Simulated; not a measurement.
Coupled-cluster diagnostics for In3N4⁻.

Geometry of the singlet (B3LYP-D4/def2-SVPD):

```xyz
7

In    0.192   -0.774   -2.542
In   -1.247   -1.548    1.773
In    1.047    2.327    0.766
N     0.002   -0.001    0.001
N    -0.095    0.385    1.267
N     0.622    0.771   -0.884
N    -0.521   -1.160   -0.382
```

In the def2 sets In takes a core potential; there is no spin–orbit coupling. Correlated methods freeze 16 core orbitals; core or outer-core shells of In are correlated, in sets that lack core-valence functions. The structure comes from a short search, and lower isomers may exist.

**Question.** Estimate the CCSD(T) correlation energy, the shares of MP2 and (T), T1 and the reference's ⟨S²⟩ for: charge -1, singlet, own geometry in def2-SVPD; and the rough time on 4 threads of Arm Neoverse V2 on a shared host.

**Answer.** 
| state | basis | correlation (eV) | MP2 share (%) | (T) share (%) | T1 | ⟨S²⟩ (pure) | wall time |
| --- | --- | --- | --- | --- | --- | --- | --- |
| charge -1, singlet, own geometry | def2-SVPD | -28.257 | 93.9 | 5.7 | 0.020 | 0.00 (0.00) | 2.1 min |
Customary marks for T1 are 0.02 (closed shells), 0.045 (open shells) and about 0.05 (3d metals). T1 stays under 0.02 throughout.
